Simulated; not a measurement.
`BC[SiH2]BO` + `BBCC` → `B[SiH2]BO` + `BCBCC`  (redistribution)

Program: an electronic-structure code. Geometries: PBE0-D4/def2-TZVP. ΔE: electronic, gas phase. CCSD(T)/CBS is the MP2 limit (def2-TZVPP, def2-QZVPP) plus CCSD(T) − MP2 in def2-TZVPP, frozen cores. Functionals use def2-TZVPP. B3LYP here is the variant with VWN-RPA as its local correlation; programs differ in this. Each species was taken in one conformer, which may not be the lowest.

`BC[SiH2]BO`:

```xyz
13

B    -0.815    0.970    1.754
C     0.432    0.210    1.305
Si   -0.473   -0.713   -0.109
B     0.473   -0.529   -1.890
O     1.504    0.337   -1.971
H    -1.081    2.038    1.279
H    -1.588    0.473    2.525
H     0.818   -0.559    1.975
H     1.234    0.786    0.843
H    -0.698   -2.134    0.273
H    -1.843   -0.121   -0.270
H     0.139   -1.151   -2.867
H     1.899    0.394   -2.846
```

`BBCC`:

```xyz
12

B    -1.344    0.180    1.446
B    -0.526   -0.887    0.508
C     0.534   -0.606   -0.606
C     0.897    0.842   -0.908
H    -0.937    0.534    2.519
H    -2.417    0.619    1.131
H    -0.783   -2.052    0.711
H     0.178   -1.118   -1.513
H     1.430   -1.186   -0.336
H     1.302    1.340   -0.023
H     1.646    0.924   -1.701
H     0.019    1.410   -1.228
```

`B[SiH2]BO`:

Cartesian coordinates in Å:
```
B -0.716 0.597 -1.635
Si 0.026 -0.788 -0.406
B 0.856 0.279 1.130
O 0.284 0.362 2.348
H -1.842 0.985 -1.525
H -0.022 1.133 -2.447
H -1.025 -1.698 0.147
H 1.089 -1.619 -1.042
H 1.882 0.885 0.995
H -0.533 -0.138 2.436
```

`BCBCC`:

Z-matrix (Å, degrees):
```
C
B 1 1.566
B 1 1.545 2 108.2
H 1 1.091 2 113.1 3 128.3
H 1 1.103 2 102.4 3 -111.3
C 2 1.559 1 122.0 3 -119.2
H 2 1.203 1 118.1 3 63.0
H 3 1.198 1 121.4 2 110.2
H 3 1.198 1 120.1 2 -67.7
C 6 1.523 2 117.3 1 164.8
H 6 1.105 2 103.4 1 -74.3
H 6 1.097 2 110.4 1 35.7
H 10 1.093 6 111.1 2 54.3
H 10 1.093 6 112.1 2 174.9
H 10 1.093 6 111.1 2 -64.9
```

Problem. Is it downhill or uphill in electronic energy at CCSD(T)/CBS, and by how much? (Best estimate.)

Solution. The program gave: Nearly level: ΔE = +0.2 kcal/mol.

Problem. What do these levels give: B3LYP-D4, B2PLYP, PBE, CCSD/def2-TZVPP, HF/CBS(def2), MP2/CBS(def2)? (An estimate is asked.)

Solution. The program gave: B3LYP-D4 0.9, B2PLYP 0.2, PBE 0.5, CCSD/def2-TZVPP -0.2, HF/CBS(def2) -1.0, MP2/CBS(def2) 0.8 kcal/mol.

Largest T1 diagnostic among the species: 0.016.

In def2-TZVPP, CCSD(T) changes the Hartree–Fock value by +1.0 kcal/mol (the triples alone add +0.0 kcal/mol) and MP2 changes it by +1.5 kcal/mol.

Wall times of runs on species here (10 to 15 atoms): PBE0-D4/def2-TZVPP single point (4 runs), 2.1 to 3.3 s each on 2 to 4 threads; B3LYP-D4/def2-TZVPP single point (4 runs), 3.5 to 6 s each on 2 to 4 threads; MP2/def2-QZVPP single point (4 runs), 17 to 34 s each on 2 to 4 threads; PBE0-D4/def2-TZVP relaxation (4 runs), 39 to 52 s each on 2 to 4 threads; PBE0-D4/def2-TZVP vibrational analysis (2 runs), 89 s to 2.3 min each on 2 threads; CCSD(T)/def2-TZVPP single point (4 runs), 48 s to 13 min each on 2 to 4 threads. They ran on various Arm Neoverse and Intel Xeon processors. The hosts were shared with other jobs. The program was a development build.
